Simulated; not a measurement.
Program: an electronic-structure code.

input.yaml

```yaml
crystal:
  periodic: [false, false, false]
  atoms:
    - { symbol: B, position_ang: [0.088999, -0.59994, 0.288393] }
    - { symbol: "N", position_ang: [0.099621, -0.661988, 1.668562] }
    - { symbol: H, position_ang: [-0.727125, -0.828592, 2.203835] }
    - { symbol: H, position_ang: [0.934708, -0.544066, 2.203817] }
    - { symbol: Cl, position_ang: [1.592255, -0.302155, -0.607683] }
    - { symbol: Cl, position_ang: [-1.427808, -0.819013, -0.607674] }
    - { symbol: H, position_ang: [-0.735163, 3.162109, 0.42622] }
    - { symbol: H, position_ang: [0.238999, -0.49994, 0.288393] }
basis:
  gaussian: { orbitals: def2-SVP }
hamiltonian:
  xc: hf
neb:
  order_check: false
  images: 9
  f_tol: 0.03
  max_iterations: 8
  initial_path: linear
  final_atoms:
    - { symbol: B, position_ang: [-0.03220105, 0.47875809, 0.07080478] }
    - { symbol: "N", position_ang: [-0.14584241, 0.29310271, 1.68562531] }
    - { symbol: H, position_ang: [-0.31524115, -0.67657666, 1.91028361] }
    - { symbol: H, position_ang: [0.71104914, 0.57735001, 2.13616808] }
    - { symbol: Cl, position_ang: [1.41116494, -0.57942439, -0.41130344] }
    - { symbol: Cl, position_ang: [-1.6613698, -0.12463104, -0.57504402] }
    - { symbol: H, position_ang: [0.15147027, 1.64432488, -0.13901212] }
    - { symbol: H, position_ang: [-0.90943092, 0.8408974, 2.05287779] }
```

Run as:

```bash
$ dft run input.yaml --threads 1 --pin off --max-ram 2048MiB --backend cpu --events-out ev --progress --plain --runs-dir out
```

Task: What happens when this is run, and what is wrong with the input?

Result: The last atom was typed 0.18 Å from the first. The program accepted the input, but its numbers aren't properties of this system. The run ended unconverged.

```
WARN: NEB end point (image 0): max|allowed force component| = 1.385e3 eV/Å (the criterion of neb.relax_end_points is 1.000e-2). That is over neb.f_tol: it is no minimum, so the barrier can be far off. Relax it first
NEB end point (image 10): max|allowed force component| = 1.245e-2 eV/Å (the criterion of neb.relax_end_points is 1.000e-2)
NEB iter   1: max|band force component| = 2.839e2 eV/Å  barrier→ = 0.0000 eV  barrier← = 209.8851 eV  Δτ_max = 0.2000 Å  (554 SCF iters)
NEB iter   2: max|band force component| = 2.902e1 eV/Å  barrier→ = 0.0000 eV  barrier← = 209.8851 eV  Δτ_max = 0.2000 Å  (406 SCF iters)
NEB iter   3: max|band force component| = 3.601e1 eV/Å  barrier→ = 0.0000 eV  barrier← = 209.8851 eV  Δτ_max = 0.1020 Å  (387 SCF iters)
NEB iter   4: max|band force component| = 8.251e0 eV/Å  barrier→ = 0.0000 eV  barrier← = 209.8851 eV  Δτ_max = 0.1032 Å  (395 SCF iters)
NEB iter   5: max|band force component| = 3.187e0 eV/Å  barrier→ = 0.0000 eV  barrier← = 209.8851 eV  Δτ_max = 0.2000 Å  (402 SCF iters)
NEB iter   6: max|band force component| = 1.829e0 eV/Å  barrier→ = 0.0000 eV  barrier← = 209.8851 eV  Δτ_max = 0.2000 Å  (357 SCF iters)
NEB iter   7: max|band force component| = 2.333e0 eV/Å  barrier→ = 0.0000 eV  barrier← = 209.8851 eV  Δτ_max = 0.1004 Å  (351 SCF iters)
NEB iter   8: max|band force component| = 2.397e0 eV/Å  barrier→ = 0.0000 eV  barrier← = 209.8851 eV  Δτ_max = 0.1996 Å  (339 SCF iters)
Error: NEB band did not converge after 8 iterations: max|band force component| = 2.40e0 eV/Å (threshold 3.0e-2); raise `neb.max_iterations` in a new run, which can start from the last band evaluated (`neb.initial_path`, with `crystal.atoms` and `neb.final_atoms` set to its first and last images), …
```

Cost: the run behind this (8 atoms in its input) lasted 89 s of wall time on one thread of Arm Neoverse V2, with a peak memory of 0.15 GiB. The host was shared, and the program was a development build.
